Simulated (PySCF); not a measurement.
Intended: Br2Sn, triplet, at a GFN2-xTB geometry (such geometries of metal compounds can be far from the true shape) (the spin is typed, not shown lowest) (core potentials on Sn), WB97X/def2-SVP (PySCF).

Here is a job for PySCF.
```python
from pyscf import gto, scf, dft

mol = gto.Mole()
mol.atom = '''
Sn
Br 1 2.701238
Br 1 2.701238 2 73.845438
'''
mol.basis = '6-311g**'
mol.charge = 0
mol.spin = 2
mol.verbose = 4
mol.build()

mf = dft.UKS(mol)
mf.xc = 'wb97x'
mf.kernel()
```

The log (banner, timings and long lists left out):

```
Traceback (most recent call last):
  File "site-packages/pyscf/gto/basis/__init__.py", line 718, in load
  File "site-packages/pyscf/gto/basis/parse_nwchem.py", line 102, in load
pyscf.lib.exceptions.BasisNotFoundError: Basis set not found for Sn

During handling of the above exception, another exception occurred:

Traceback (most recent call last):
  File "site-packages/pyscf/gto/basis/__init__.py", line 737, in load
  File "site-packages/basis_set_exchange/api.py", line 246, in get_basis
KeyError: 'Element sn (Z=50) not found in basis 6-311g** version 0'

During handling of the above exception, another exception occurred:

Traceback (most recent call last):
  File "input.py", line 13, in <module>
  File "site-packages/pyscf/gto/mole.py", line 2563, in build
  File "site-packages/pyscf/gto/mole.py", line 458, in format_basis
  File "site-packages/pyscf/gto/mole.py", line 493, in converter
  File "site-packages/pyscf/gto/mole.py", line 486, in load
  File "site-packages/pyscf/gto/basis/__init__.py", line 740, in load
pyscf.lib.exceptions.BasisNotFoundError: Basis set not found for Sn in 6-311g**
```

Question: Diagnose this run.

Answer: 6-311G** has no functions for one of the elements. The program stops before any SCF cycle: `pyscf.lib.exceptions.BasisNotFoundError: Basis set not found for Sn in 6-311g**`. Mend: use a set that covers all elements, such as def2-SVP.
```diff
 '''
-mol.basis = '6-311g**'
+mol.basis = 'def2-svp'
+mol.ecp = {'Sn': 'def2-svp'}
 mol.charge = 0
```
The mended run converges to -5362.08688 Eh.
